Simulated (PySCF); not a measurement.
C3H2F2O2, SMILES C=C1OC(F)(F)O1. The structure is a stationary point at PBE-D3(BJ)/def2-SVP. This is a generated structure with no PubChem entry under its InChIKey; it may be hypothetical.

Calculation: PBE-D3(BJ)/def2-SVP run with PySCF 2.14.0.

Harmonic wavenumbers (cm⁻¹): 122, 321, 350, 457, 518, 580, 654, 660, 719, 734, 866, 887, 954, 1030, 1239, 1244, 1298, 1339, 1793, 3132, 3244. Rotational constants (GHz): 6.341, 2.099, 2.026; symmetry number 2.

**Question.** Work out the zero-point energy and the ideal-gas rigid-rotor harmonic-oscillator thermochemistry at 298.15 K and 1 atm.

**Answer.** ZPE = ½ Σ hcν = ½ × 22140 cm⁻¹ = 132.43 kJ/mol. H − E(el) = 149.70 kJ/mol. Entropy in J/(mol K): translation 167.14, rotation 106.70, vibration 38.99, total 312.84. G − E(el) = 56.43 kJ/mol. Cp = 94.61 J/(mol K). Modes under 150 cm⁻¹ make the vibrational entropy uncertain.
